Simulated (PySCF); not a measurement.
C4H13NSi, SMILES C[SiH2]CN(C)C. Atoms are numbered in the order given.

```xyz
19

C      2.9614    -0.3493     0.1926
Si     1.3658     0.5754    -0.1783
C     -0.0985    -0.5715     0.2043
N     -1.3872    -0.1470    -0.2931
C     -2.3886    -1.1740    -0.1659
C     -1.8281     1.1101     0.2517
H      2.9918    -0.6715     1.2452
H      3.8385     0.2900     0.0103
H      3.0561    -1.2444    -0.4416
H      1.3180     1.8195     0.6553
H      1.3176     0.9859    -1.6167
H     -0.1068    -0.7786     1.3046
H      0.1599    -1.5355    -0.2703
H     -2.6111    -1.4433     0.8932
H     -3.3304    -0.8460    -0.6332
H     -2.0598    -2.0903    -0.6803
H     -2.7837     1.4053    -0.2083
H     -1.9782     1.0852     1.3567
H     -1.0988     1.9063     0.0359
```

Geometry optimised at PBE0-D3(BJ)/def2-SVP. One conformer was computed; it need not be the lowest.

All values below come from r2SCAN/def2-TZVP (PySCF).

Atomic charges (e):

| atom | Löwdin | IAO | meta-Löwdin | Mulliken |
|---|---|---|---|---|
| C1 | -0.46 | -0.73 | -0.60 | -0.48 |
| Si2 | 0.28 | 0.80 | 0.64 | 0.28 |
| C3 | -0.42 | -0.44 | -0.35 | -0.23 |
| N4 | 0.03 | -0.23 | -0.19 | -0.16 |
| C5 | -0.33 | -0.30 | -0.23 | -0.23 |
| C6 | -0.33 | -0.30 | -0.24 | -0.24 |
| H7 | 0.13 | 0.16 | 0.13 | 0.13 |
| H8 | 0.13 | 0.16 | 0.13 | 0.13 |
| H9 | 0.13 | 0.16 | 0.13 | 0.12 |
| H10 | -0.04 | -0.14 | -0.12 | -0.05 |
| H11 | -0.03 | -0.13 | -0.11 | -0.04 |
| H12 | 0.12 | 0.10 | 0.07 | 0.07 |
| H13 | 0.14 | 0.14 | 0.12 | 0.11 |
| H14 | 0.10 | 0.10 | 0.07 | 0.07 |
| H15 | 0.12 | 0.14 | 0.11 | 0.11 |
| H16 | 0.11 | 0.14 | 0.11 | 0.11 |
| H17 | 0.12 | 0.14 | 0.12 | 0.11 |
| H18 | 0.10 | 0.10 | 0.07 | 0.08 |
| H19 | 0.12 | 0.14 | 0.12 | 0.12 |

Computed Mayer and Wiberg (Löwdin basis) orders of the bonds:
```json
[
 {"bond": "C1–Si2", "Mayer": "0.98", "Wiberg": "1.23"},
 {"bond": "Si2–C3", "Mayer": "0.97", "Wiberg": "1.11"},
 {"bond": "C3–N4", "Mayer": "0.95", "Wiberg": "1.31"},
 {"bond": "N4–C5", "Mayer": "0.97", "Wiberg": "1.34"},
 {"bond": "N4–C6", "Mayer": "0.98", "Wiberg": "1.34"},
 {"bond": "C1–H7", "Mayer": "0.95", "Wiberg": "0.90"},
 {"bond": "C1–H8", "Mayer": "0.96", "Wiberg": "0.90"},
 {"bond": "C1–H9", "Mayer": "0.95", "Wiberg": "0.90"},
 {"bond": "Si2–H10", "Mayer": "0.95", "Wiberg": "0.91"},
 {"bond": "Si2–H11", "Mayer": "0.96", "Wiberg": "0.92"},
 {"bond": "C3–H12", "Mayer": "0.92", "Wiberg": "0.85"},
 {"bond": "C3–H13", "Mayer": "0.94", "Wiberg": "0.84"},
 {"bond": "C5–H14", "Mayer": "0.96", "Wiberg": "0.91"},
 {"bond": "C5–H15", "Mayer": "0.97", "Wiberg": "0.91"},
 {"bond": "C5–H16", "Mayer": "0.98", "Wiberg": "0.91"},
 {"bond": "C6–H17", "Mayer": "0.97", "Wiberg": "0.91"},
 {"bond": "C6–H18", "Mayer": "0.96", "Wiberg": "0.91"},
 {"bond": "C6–H19", "Mayer": "0.97", "Wiberg": "0.90"}
]
```
